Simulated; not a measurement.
One change: `[CH3][Nb]([F])([F])=[S]` becomes `[CH3][Nb]([F])(=[S])[Cl]`.

PBE0-D4/def2-TZVP geometries, multiplicity 1.

Elements past krypton have def2 core potentials.

```
                             property  `[CH3][Nb]([F])([F])=[S]`
   LUMO energy (PBE0/def2-TZVPP) / eV                      -2.50
HOMO energy (ωB97M-V/def2-TZVPP) / eV                     -10.20
   HOMO energy (PBE0/def2-TZVPP) / eV                      -8.09
    HOMO energy (PBE/def2-TZVPP) / eV                      -6.88
LUMO energy (ωB97M-V/def2-TZVPP) / eV                      -0.39
  LUMO energy (B3LYP/def2-TZVPP) / eV                      -2.72
```

**Question.** Give the same properties after the change, and the shifts. (An estimate is asked.)

**Answer.** Computed: 
```json
{"property": "LUMO energy (PBE0/def2-TZVPP) / eV", "`[CH3][Nb]([F])(=[S])[Cl]`": "-2.83", "shift": "-0.33"}
{"property": "HOMO energy (ωB97M-V/def2-TZVPP) / eV", "`[CH3][Nb]([F])(=[S])[Cl]`": "-10.21", "shift": "-0.01"}
{"property": "HOMO energy (PBE0/def2-TZVPP) / eV", "`[CH3][Nb]([F])(=[S])[Cl]`": "-8.12", "shift": "-0.03"}
{"property": "HOMO energy (PBE/def2-TZVPP) / eV", "`[CH3][Nb]([F])(=[S])[Cl]`": "-6.94", "shift": "-0.06"}
{"property": "LUMO energy (ωB97M-V/def2-TZVPP) / eV", "`[CH3][Nb]([F])(=[S])[Cl]`": "-0.72", "shift": "-0.33"}
{"property": "LUMO energy (B3LYP/def2-TZVPP) / eV", "`[CH3][Nb]([F])(=[S])[Cl]`": "-3.02", "shift": "-0.30"}
```

B3LYP here is the variant with VWN-RPA as its local correlation; programs differ in this.

Wall-clock times of runs on species here (8 atoms): PBE0-D4/def2-TZVPP single point (2 runs), 3.4 to 4 s each; B97M-V/def2-TZVPP single point (2 runs), 11 to 13 s each; wB97M-V/def2-TZVPP single point (2 runs), 14 to 16 s each; PBE0-D4/def2-TZVP relaxation (2 runs), 20 to 27 s each; PBE0-D4/def2-TZVP vibrational analysis (2 runs), 1.8 to 2.2 min each. They ran on 4 threads of Arm Neoverse V1. The hosts were shared, and the program was a development build.
